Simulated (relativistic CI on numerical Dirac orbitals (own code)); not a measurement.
## Electric-dipole lines of Es XCII

These numbers are calculated, not measured: Dirac-Coulomb-Breit CI, orbitals from a KLI potential per configuration, a model potential for QED, unscaled Slater integrals (own radial code, finite nucleus).

Configuration list (outside the closed core 1s2): 2s²2p⁴, 2s2p⁵, 2p⁶, 2s²2p³3s, 2s²2p³3p, 2s²2p³3d, 2p⁵3s, 2p⁵3p, 2p⁵3d, 2s2p⁴3s, 2s2p⁴3p, 2s2p⁴3d, 2s²2p³4s, 2s²2p³4p, 2s²2p³4d, 2s²2p³4f, 2s²2p²3s², 2s²2p²3s3p, 2s²2p³5s, 2s²2p²3s3d, 2s²2p³5p, 2s²2p²3p², 2s²2p³5d, 2s²2p³5f, 2s²2p³5g, 2s²2p²3p3d, 2s2p⁴4s, 2s2p³3s², 2s²2p²3d², 2s2p⁴4p, 2s2p⁴4d, 2s2p⁴4f, 2s2p³3s3p, 2s2p³3s3d, 2s2p³3p², 2s2p³3p3d. Levels of other configurations are missing.

| λ vac (nm) | Lower | Upper | A (s⁻¹) | gf | Branching (%) |
| --- | --- | --- | --- | --- | --- |
| 0.05319 | 2s²2p⁴ ³P2 [1] | 2s²2p³4d ³D°3 [87] | 2.35e+15 | 6.99e-01 | 86.7 |
| 0.05372 | 2s²2p⁴ ¹D2 [4] | 2s²2p³3d ³F°3 [226] | 4.60e+15 | 1.39e+00 | 99.3 |
| 0.05390 | 2s²2p⁴ ³P2 [1] | 2s²2p³3d ³P°1 [72] | 6.53e+15 | 8.53e-01 | 85.2 |
| 0.05392 | 2s²2p⁴ ³P2 [1] | 2s²2p³3d ³D°2 [71] | 6.17e+15 | 1.34e+00 | 94.9 |
| 0.05392 | 2s²2p⁴ ¹S0 [2] | 2s²2p³3d ³D°1 [76] | 6.28e+15 | 8.21e-01 | 95.6 |
| 0.05393 | 2s²2p⁴ ³P2 [1] | 2s²2p³3d ³F°3 [70] | 5.42e+15 | 1.65e+00 | 95.3 |
| 0.05393 | 2s2p⁵ ³P°2 [5] | 2s2p⁴3d ³D2 [310] | 5.61e+15 | 1.22e+00 | 90.1 |
| 0.05395 | 2s2p⁵ ³P°2 [5] | 2s2p⁴3d ³F3 [308] | 3.83e+15 | 1.17e+00 | 92.3 |
| 0.05397 | 2s2p⁵ ¹P°1 [6] | 2s2p⁴3d ³F2 [320] | 5.76e+15 | 1.26e+00 | 89.7 |
| 0.05713 | 2s²2p⁴ ³P2 [1] | 2s2p⁴3p ³D°3 [44] | 1.92e+15 | 6.58e-01 | 96.1 |
| 0.06997 | 2s²2p⁴ ³P1 [3] | 2s²2p³3d ³P°2 [109] | 2.86e+15 | 1.05e+00 | 87.4 |
| 0.07002 | 2s²2p⁴ ¹D2 [4] | 2s²2p³3d ³F°3 [110] | 3.33e+15 | 1.71e+00 | 99.9 |
| 0.07002 | 2s²2p⁴ ³P0 [7] | 2s²2p³3d ¹P°1 [292] | 9.71e+15 | 2.14e+00 | 98.6 |
| 0.07008 | 2s2p⁵ ³P°2 [5] | 2s2p⁴3d ³D3 [135] | 4.17e+15 | 2.15e+00 | 90.3 |
| 0.07010 | 2s2p⁵ ³P°1 [9] | 2s2p⁴3d ³D2 [381] | 7.54e+15 | 2.78e+00 | 93.2 |
| 0.07024 | 2s²2p⁴ ¹D2 [4] | 2s²2p³3d ¹D°2 [102] | 6.35e+15 | 2.35e+00 | 96.5 |
| 0.07024 | 2s²2p⁴ ¹D2 [4] | 2s²2p³3d ¹F°3 [101] | 5.59e+15 | 2.90e+00 | 99.7 |
| 0.07025 | 2s²2p⁴ ³P1 [3] | 2s²2p³3d ³D°2 [99] | 6.00e+15 | 2.22e+00 | 93.9 |
| 0.07031 | 2s²2p⁴ ³P2 [1] | 2s²2p³3d ³D°3 [25] | 7.83e+15 | 4.06e+00 | 100.0 |
| 0.07039 | 2s²2p⁴ ³P2 [1] | 2s²2p³3d ³D°2 [24] | 3.47e+15 | 1.29e+00 | 99.9 |
| 0.07046 | 2s2p⁵ ¹P°1 [6] | 2s2p⁴3d ¹D2 [138] | 7.70e+15 | 2.87e+00 | 90.3 |
| 0.07049 | 2s2p⁵ ³P°1 [9] | 2s2p⁴3d ³D1 [363] | 6.59e+15 | 1.47e+00 | 78.1 |
| 0.07050 | 2s2p⁵ ³P°0 [8] | 2s2p⁴3d ³D1 [357] | 5.42e+15 | 1.21e+00 | 94.4 |
| 0.07054 | 2s2p⁵ ¹P°1 [6] | 2s2p⁴3d ¹P1 [137] | 5.26e+15 | 1.18e+00 | 92.1 |
| 0.07056 | 2p⁶ ¹S0 [10] | 2p⁵3d ¹P°1 [398] | 1.00e+16 | 2.25e+00 | 93.0 |
| 0.07056 | 2s2p⁵ ³P°2 [5] | 2s2p⁴3d ³P2 [132] | 6.33e+15 | 2.36e+00 | 91.6 |
| 0.07060 | 2s²2p⁴ ¹S0 [2] | 2s²2p³3d ¹P°1 [26] | 4.85e+15 | 1.09e+00 | 91.3 |
| 0.07063 | 2s2p⁵ ³P°2 [5] | 2s2p⁴3d ³D3 [130] | 4.59e+15 | 2.40e+00 | 96.9 |
| 0.19051 | 2s²2p⁴ ³P2 [1] | 2s2p⁵ ¹P°1 [6] | 3.72e+14 | 6.07e-01 | 72.9 |
| 0.19447 | 2s²2p⁴ ³P2 [1] | 2s2p⁵ ³P°2 [5] | 2.11e+14 | 5.98e-01 | 99.9 |
| 0.19917 | 2s²2p³3p ³D3 [15] | 2s²2p³4d ³F°4 [83] | 4.53e+14 | 2.42e+00 | 98.8 |
| 0.20346 | 2s²2p³3d ³G°4 [69] | 2s²2p³4f ³H5 [261] | 9.84e+14 | 6.72e+00 | 92.9 |
| 0.20368 | 2s²2p³3d ³D°2 [19] | 2s²2p³4f ³F3 [90] | 7.44e+14 | 3.24e+00 | 75.6 |
| 0.20387 | 2s²2p³3d ³F°3 [20] | 2s²2p³4f ³G4 [93] | 9.44e+14 | 5.29e+00 | 91.9 |
| 0.21350 | 2s²2p³3d ³G°5 [91] | 2s²2p³4f ³H6 [276] | 9.96e+14 | 8.85e+00 | 99.5 |
| 0.21369 | 2s²2p³3d ³F°4 [23] | 2s²2p³4f ³G5 [106] | 9.83e+14 | 7.41e+00 | 99.5 |
| 0.21436 | 2s²2p³3d ³D°2 [24] | 2s²2p³4f ³F3 [105] | 7.81e+14 | 3.77e+00 | 78.3 |
| 0.21514 | 2s²2p³3d ³D°3 [25] | 2s²2p³4f ³F4 [104] | 8.66e+14 | 5.41e+00 | 85.4 |
| 0.21570 | 2s²2p³3d ¹P°1 [26] | 2s²2p³4f ¹D2 [107] | 7.62e+14 | 2.66e+00 | 76.0 |
| 0.46302 | 2s²2p³4f ³F3 [90] | 2s²2p³5g ³G°4 [162] | 2.68e+14 | 7.75e+00 | 83.8 |
| 0.46360 | 2s²2p³4f ³G4 [93] | 2s²2p³5g ³H°5 [163] | 2.99e+14 | 1.06e+01 | 93.6 |
| 0.47214 | 2s²2p³4f ³F4 [104] | 2s²2p³5g ³G°5 [167] | 2.84e+14 | 1.04e+01 | 91.0 |
| 0.47223 | 2s²2p³4f ³F3 [105] | 2s²2p³5g ³G°4 [168] | 2.70e+14 | 8.14e+00 | 86.8 |
| 0.47227 | 2s²2p³4f ³G5 [106] | 2s²2p³5g ³H°6 [169] | 3.04e+14 | 1.32e+01 | 97.5 |
| 0.67027 | 2s²2p³3s ³P°2 [11] | 2s²2p³3p ³D3 [15] | 3.30e+13 | 1.55e+00 | 83.5 |

Terms are leading LS components. Brackets give the number of a level in order of energy, since labels repeat. The list gives strong lines, with weight on those to low levels, without lines whose two gauges differ by over a factor of 2.5, among the lowest 399 of 1883 levels, so that lines to higher ones, which can be the strongest, are missing. Levels whose partners in the same complex of configurations lie outside the list can be far off, and so can their lines. Rates are taken at the computed energies, electric ones in the length gauge.

At this charge energies of transitions that change n are usually good to better than 1 %, and those within a shell (Δn = 0) to a few per cent.

LS names give the leading component of a level, which can be under half, so a name can repeat, a term be missing and a line seem to break the LS rules.

Run time: the calculation behind this took 4.5 s on one thread (processor not recorded).
